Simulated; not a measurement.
All-electron atom: Rn2+ in [Hg] 6p4.

All-electron calculation, Dirac Kohn-Sham, Slater X-alpha with alpha = 0.988, spin-unpolarised, spherical densities, finite nucleus; open shells fill j = l - 1/2 first; Fermi nuclear charge, rms radius 5.6915 fm. Program: a radial shooting solver on a logarithmic mesh with Libxc functionals.

Energy parts (eV):
total: -647202.74
kinetic: 766709.20
electron-nucleus: -1643361.12
Hartree: 245801.25
exchange: -16352.06

Orbitals (lengths in bohr, moments of r in powers of bohr; r(90%) holds 90 % of the orbital's charge):
| orbital | occ. | eigenvalue (eV) | r(90%) | <1/r> | <r> |
|---|---|---|---|---|---|
| 1s1/2 | 2 | -98760.96 | 0.0276 | 109.3 | 0.01503 |
| 2s1/2 | 2 | -18056.76 | 0.0982 | 27.31 | 0.06238 |
| 2p1/2 | 2 | -17411.31 | 0.0854 | 27.31 | 0.05085 |
| 2p3/2 | 4 | -14634.10 | 0.0979 | 21.15 | 0.06027 |
| 3s1/2 | 2 | -4466.357 | 0.239 | 10.01 | 0.1620 |
| 3p1/2 | 2 | -4166.403 | 0.230 | 9.936 | 0.1525 |
| 3p3/2 | 4 | -3536.035 | 0.254 | 8.313 | 0.1696 |
| 3d3/2 | 4 | -3039.666 | 0.228 | 8.221 | 0.1467 |
| 3d5/2 | 6 | -2906.963 | 0.235 | 7.871 | 0.1518 |
| 4s1/2 | 2 | -1092.287 | 0.508 | 4.282 | 0.3545 |
| 4p1/2 | 2 | -958.1953 | 0.513 | 4.179 | 0.3537 |
| 4p3/2 | 4 | -798.7131 | 0.562 | 3.618 | 0.3886 |
| 4d3/2 | 4 | -578.8571 | 0.577 | 3.434 | 0.3885 |
| 4d5/2 | 6 | -548.8816 | 0.592 | 3.312 | 0.3993 |
| 4f5/2 | 6 | -260.3307 | 0.623 | 3.018 | 0.3976 |
| 4f7/2 | 8 | -252.9579 | 0.631 | 2.972 | 0.4033 |
| 5s1/2 | 2 | -231.5357 | 1.08 | 1.847 | 0.7608 |
| 5p1/2 | 2 | -182.1345 | 1.14 | 1.734 | 0.7997 |
| 5p3/2 | 4 | -148.0778 | 1.26 | 1.527 | 0.8818 |
| 5d3/2 | 4 | -76.1495 | 1.51 | 1.285 | 1.028 |
| 5d5/2 | 6 | -71.3984 | 1.56 | 1.239 | 1.060 |
| 6s1/2 | 2 | -44.3381 | 2.50 | 0.7453 | 1.757 |
| 6p1/2 | 2 | -31.4995 | 2.87 | 0.6497 | 1.992 |
| 6p3/2 | 2 | -26.5567 | 3.18 | 0.5756 | 2.215 |

The highest occupied level is 6p3/2 at -26.557 eV. The density falls to 0.001 e/bohr^3 at r = 3.84 bohr. For comparison, the ionisation energy in NIST's Atomic Spectra Database is 29 eV (semi-empirical). In exact Kohn-Sham theory the highest level is minus the ionisation energy, but local and semilocal functionals leave it too shallow, through self-interaction and a potential that decays too fast; potentials with the right tail come closer.

Beside tabulated values, note that spin-unpolarised runs miss the spin-polarisation part of the exchange energy of open shells.

The calculation behind this took 0.12 s on one thread (processor not recorded).
